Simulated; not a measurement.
A set of 12 reactions (ligand exchange), with CCSD(T)/CBS values in kJ/mol:

```csv
reaction,ΔE
`C[O][Zn][Cl]` + HBr → `[Cl][Zn][Br]` + CH₃OH,-122.0
`O/C([SiH3])=C/[SiH3]` + `CCB(O)O` → `CCB(O)O[SiH3]` + `O/C=C/[SiH3]`,-104.0
`BOBF` + `C[SiH](N)Cl` → `BN[SiH](C)Cl` + `OBF`,-20.7
`[AlH2][O]C[SiH3]` + `CS[SiH2]O` → `CS[SiH2]O[SiH3]` + `C[O][AlH2]`,-121.6
`B/C=C/B` + `CCN` → `BNCC` + `BC=C`,-146.4
`[NH2][GeH2][CH2]F` + `OBF` → `[NH2][GeH2][O]BF` + `CF`,-74.1
`CC(C)[NH][Sn]([Cl])([Cl])[Cl]` + `CCNC` → `CC[N](C)[Sn]([Cl])([Cl])[Cl]` + `CC(C)N`,1.8
`C[O][AlH][SeH]` + `OPO` → `OP(O)[SeH]` + `C[O][AlH2]`,100.1
`OC([SiH3])O[SiH3]` + `C=CCO` → `C=CCO[SiH3]` + `OC(O)[SiH3]`,1.0
`CB[BH][InH][NH2]` + HCl → `[NH2][InH][Cl]` + `BBC`,-107.1
`B[CH](O)[GeH3]` + `OC[TeH]` → `OC[Te][GeH3]` + `BCO`,-69.0
`OC[SiH2]Cl` + NH₃ → `N[SiH2]CO` + HCl,50.2
```

Isolated molecules relaxed with PBE0-D4/def2-TZVP; ΔE leaves out vibrations. CCSD(T)/CBS adds triple-zeta CCSD(T) − MP2 to the extrapolated MP2 energy (def2 sets, frozen cores). This one scheme is used for every species. Double bonds are as drawn, so ΔE can hold a change between cis and trans. Functionals use def2-TZVPP. B3LYP here is the variant with VWN-RPA as its local correlation; programs differ in this. Elements past krypton have def2 core potentials. For Br, Ge, In, Se, Sn, Te outer-core shells are correlated without core-valence functions, which leaves a few kJ/mol of doubt a bond. Scalar relativity is left out up to krypton. Each species was taken in one conformer, which may not be the lowest. Close contacts that the SMILES don't draw, and that count in the energies: O···B 1.68 Å in `BCO`.

Question: Give the mean, mean absolute and largest difference (level minus CCSD(T)/CBS, kJ/mol) for: PBE0-D4, B3LYP-D4, B2PLYP, PBE0, HF/def2-TZVPP, MP2/def2-TZVPP, CCSD/def2-TZVPP, CCSD(T)/def2-TZVPP, HF/def2-QZVPP, MP2/def2-QZVPP, SCS-MP2/def2-QZVPP, HF/CBS(def2), MP2/CBS(def2), CCSD/CBS(def2). (An estimate is asked.)

Answer: Computed: 
```
             level  mean  mean absolute  largest
           PBE0-D4   1.7            4.1      9.8
          B3LYP-D4  -0.4            2.9    -11.0
            B2PLYP  -0.8            3.2      6.7
              PBE0   1.9            3.9     12.0
     HF/def2-TZVPP  -7.1           16.3    -44.2
    MP2/def2-TZVPP  -0.7            2.9      8.7
   CCSD/def2-TZVPP   0.2            2.9      6.9
CCSD(T)/def2-TZVPP   0.9            2.7      8.6
     HF/def2-QZVPP  -7.4           16.6    -44.3
    MP2/def2-QZVPP  -1.3            2.4     -6.7
SCS-MP2/def2-QZVPP  -2.0            3.9     -8.1
      HF/CBS(def2)  -7.5           16.6    -44.3
     MP2/CBS(def2)  -1.6            2.1     -8.0
    CCSD/CBS(def2)  -0.7            2.4     -5.2
```

The largest T1 diagnostic in the set is 0.016, for `CB[BH][InH][NH2]` (customary mark 0.02).

CCSD(T)/CBS is a level of theory with its own doubt, and the functionals carry their triple-zeta basis error, so these figures describe this set and don't rank the functionals.

Wall-clock times of runs on species here (2 to 16 atoms): PBE0-D4/def2-TZVPP single point (45 runs), 0.2 to 22 s each on 2 to 5 threads, plus one NVIDIA H100 GPU for 3 of the runs; B3LYP-D4/def2-TZVPP single point (45 runs), 0.25 to 37 s each on 2 to 5 threads, plus one NVIDIA H100 GPU for 3 of the runs; CCSD(T)/def2-QZVPP single point (6 runs), 0.95 to 87 s each on 2 threads; PBE0-D4/def2-TZVP relaxation (45 runs), 0.65 s to 3.6 min each on 2 to 5 threads, plus one NVIDIA H100 GPU for 4 of the runs; CCSD(T)/def2-TZVPP single point (43 runs), 0.25 s to 9.1 min each on 2 to 5 threads, plus one NVIDIA H100 GPU for 4 of the runs; PBE0-D4/def2-TZVP vibrational analysis (39 runs), 1.5 s to 4.7 min each on 2 to 5 threads, plus one NVIDIA H100 GPU for 3 of the runs. They ran on various AMD EPYC, Arm Neoverse and Intel Xeon processors (where recorded). Some hosts and some GPUs were shared, so the times are rough. The program was a development build.
